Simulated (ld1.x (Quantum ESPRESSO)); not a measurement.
## radium (Ra): PAW pseudisation with PBEsol, scalar-relativistic reference atom.

Ra (Z = 88), PAW, made with ld1.x (Quantum ESPRESSO) 7.5 (PBEsol, scalar-relativistic). Core [Xe] 4f14 5d10, reference 6s2 6p6 6d0.5 7s1.5 7p0. Waves: 6s (bound): rcut 2.40, rcutus 2.60 bohr; 7s (bound): rcut 2.40, rcutus 2.60 bohr; 6p (bound): rcut 3.40, rcutus 3.65 bohr; 7p (bound, empty): rcut 3.40, rcutus 3.65 bohr; 6d (bound): rcut 3.50, rcutus 4.55 bohr; 6d channel at 1.7 Ry: rcut 3.50, rcutus 4.55 bohr. Local part: all-electron potential smoothed inside 4.00 bohr (lloc = -1). Core correction: Bessel-smoothed model core inside 1.25 bohr. Augmentation charge: PSQ, inside the norm-conserving radii.

All-electron outer shells of the reference configuration (PBEsol, scalar-relativistic, ld1.x):

```json
{"shell": "5p", "level (eV)": "-159.30", "outermost node (bohr)": "0.43", "outermost maximum (bohr)": "0.77"}
{"shell": "5d", "level (eV)": "-68.92", "outermost node (bohr)": "0.46", "outermost maximum (bohr)": "0.88"}
{"shell": "6s", "level (eV)": "-34.76", "outermost node (bohr)": "0.86", "outermost maximum (bohr)": "1.51"}
{"shell": "6p", "level (eV)": "-16.37", "outermost node (bohr)": "0.98", "outermost maximum (bohr)": "1.84"}
{"shell": "7s", "level (eV)": "-3.21", "outermost node (bohr)": "2.00", "outermost maximum (bohr)": "4.10"}
{"shell": "6d", "level (eV)": "-1.21", "outermost node (bohr)": "1.22", "outermost maximum (bohr)": "3.07"}
{"shell": "7p", "level (eV)": "-0.96", "outermost node (bohr)": "2.57", "outermost maximum (bohr)": "5.81"}
```

(1) Estimate the cutoffs (Ry, on a coarse ladder) from which the occupation-weighted sum of valence levels, in a spherical-Bessel basis at the reference potential, stays within 10 and 1 mRy of its value at 400 Ry.

(2) Does the potential have ghost states?

(3) Is the overlap operator S = 1 + Σ q|β⟩⟨β| positive definite (Bessel basis up to 400 Ry)?

Results:

(1) 10 Ry and 15 Ry.

(2) No extra level below or beside the all-electron valence levels (s, p, d, f tested).

(3) Barely: its lowest eigenvalue is 0.022 (p channel).

Its largest configuration-test error is +1.4 meV (6s2 6p6 6d0 7s2 7p0). Test run stopped at test 4 of 7 (negative rho).

Time and hardware: the run behind this took 2.1 s (wall time) on one thread (processor not recorded).
